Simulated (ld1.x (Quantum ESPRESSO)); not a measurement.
## americium: excitation energies, all-electron against TM

```json
{
  "Element": "americium",
  "Generator": "ld1.x (Quantum ESPRESSO) 7.5",
  "Type": "norm-conserving Troullier–Martins (Kleinman–Bylander form)",
  "Functional": "LDA (PZ)",
  "Relativity": "non-relativistic",
  "Frozen core": "[Xe] 4f14 5d10 6s2",
  "Valence charge": "15",
  "Reference configuration": "5f6.5 6p6 6d0.5 7s2 7p0",
  "Partial waves": "7s (bound): rc 3.10 bohr; 6p (bound): rc 2.90 bohr; 5f (bound): rc 0.95 bohr; 6d (bound): rc 3.65 bohr",
  "Local potential": "the d channel",
  "Core correction": "a·sin(br)/r model core inside 0.95 bohr"
}
```

Energies are relative to the spin-unpolarised reference configuration 5f6.5 6p6 6d0.5 7s2 7p0; without spin polarisation the order of configurations can differ from experiment. Spin-polarised rows fill each open shell by Hund’s rule, majority spin first.

Task: Give the all-electron excitation energy and the error of the potential for: 5f7 6p6 6d0 7s2 7p0; 5f7 6p6 6d0 7s1 7p0; 5f7 6p6 6d0 7s0 7p0; 5f7 6p6 6d0 7s0 7p1; 5f6 6p6 6d1 7s1 7p0; 5f7 6p6 6d0 7s1.5 7p0; 5f6 6p6 6d0 7s2 7p0; 5f6.5 6p6 6d0.5 7s2 7p0 (spin-polarised); 5f7 6p6 6d0 7s2 7p0 (spin-polarised).

Result:

```tsv
valence configuration	charge	ΔE all-electron (eV)	error AE − PS (meV)
5f7 6p6 6d0 7s2 7p0	0	-3.698	-63
5f7 6p6 6d0 7s1 7p0	+1	1.858	-65
5f7 6p6 6d0 7s0 7p0	+2	12.036	-101
5f7 6p6 6d0 7s0 7p1	+1	4.401	+13
5f6 6p6 6d1 7s1 7p0	+1	10.483	-44
5f7 6p6 6d0 7s1.5 7p0	+0.5	-1.481	-61
5f6 6p6 6d0 7s2 7p0	+1	11.831	-123
5f6.5 6p6 6d0.5 7s2 7p0 (spin-polarised)	0	-5.882	+420
5f7 6p6 6d0 7s2 7p0 (spin-polarised)	0	-10.098	+354
```

Levels in the configuration 5f7 6p6 6d0 7s1 7p0:

| level | all-electron (eV) | pseudo (eV) |
| --- | --- | --- |
| 5f | -15.127 | -14.893 |
| 6p | -27.233 | -27.116 |
| 7s | -7.839 | -7.855 |

Note: ghost state, extra bound levels that the all-electron valence spectrum of the same l lacks: s at -16.1 eV. A true bound ghost makes a file unfit for plane-wave use.

Run time: the calculation behind this needed 3.7 s of wall time on one thread (processor not recorded).
